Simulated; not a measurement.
Species: Th LI. Configuration: [Kr] 4d4.

All-electron calculation, non-relativistic Kohn-Sham, PBE, spin-polarised, spherical densities, point nucleus; open shells are filled with parallel spins first (spin-orbit coupling, left out, can overturn this in heavy ions); relativity is left out, which matters for an element this heavy. Program: a radial shooting solver on a logarithmic mesh with Libxc functionals.

Energy parts (Ry):
part                       energy
total                 -45152.9518
kinetic                45148.3397
electron-nucleus      -98947.0321
Hartree                 9278.8437
exchange-correlation    -633.1031

Orbitals (lengths in bohr, moments of r in powers of bohr; r(max) is where P^2 peaks):
orbital  occ.  eigenvalue (Ry)      <r^2>   r(max)  <1/r>
1s up       1        -7238.182  0.0003773  0.01116  89.44
1s down     1        -7238.171  0.0003773  0.01116  89.44
2s up       1        -1402.123   0.005795  0.06039  21.20
2s down     1        -1401.631   0.005794  0.06039  21.20
2p up       3        -1361.758   0.004258  0.04676  21.24
2p down     3        -1361.379   0.004257  0.04675  21.24
3s up       1        -481.8117    0.03406   0.1624  8.459
3s down     1        -481.5349    0.03400   0.1623  8.466
3p up       3        -462.8602    0.03103   0.1521  8.417
3p down     3        -462.5948    0.03098   0.1521  8.422
3d up       5        -428.0870    0.02341   0.1186  8.343
3d down     5        -427.7152    0.02340   0.1186  8.343
4s up       1        -229.4233     0.1290   0.3358  4.253
4s down     1        -228.4151     0.1294   0.3359  4.244
4p up       3        -220.7701     0.1264   0.3304  4.203
4p down     3        -219.7481     0.1267   0.3305  4.195
4d up       4        -205.3698     0.1177   0.3127  4.105
4d down     0        -204.3158     0.1180   0.3128  4.101
5s up       0        -133.7317     0.3628   0.5901  2.519
5s down     0        -133.3235     0.3641   0.5911  2.514
5p up       0        -129.4438     0.3647   0.5908  2.488
5p down     0        -129.0375     0.3661   0.5919  2.483

The highest occupied level is 4d up at -2794.2 eV. Virial ratio -V/T = 2.00010. The electron density at the nucleus is 5.263e+05 e/bohr^3. The spin density at the nucleus is -6.71 e/bohr^3 (1s -1.29, 2s -6.35, 3s -9.31, 4s 10.25). For comparison, the ionisation energy in NIST's Atomic Spectra Database is 2864 eV (theoretical). In exact Kohn-Sham theory the highest level is minus the ionisation energy, but local and semilocal functionals leave it too shallow, through self-interaction and a potential that decays too fast; potentials with the right tail come closer. The density falls to 0.001 e/bohr^3 at r = 0.89 bohr. Summed over all electrons, <r^2> = 2.014 bohr^2, which gives a Langevin (diamagnetic) susceptibility term of -1.6 x 10^-6 cm^3/mol.

Timing: the calculation behind this took 0.14 s (wall time) on one thread (processor not recorded).
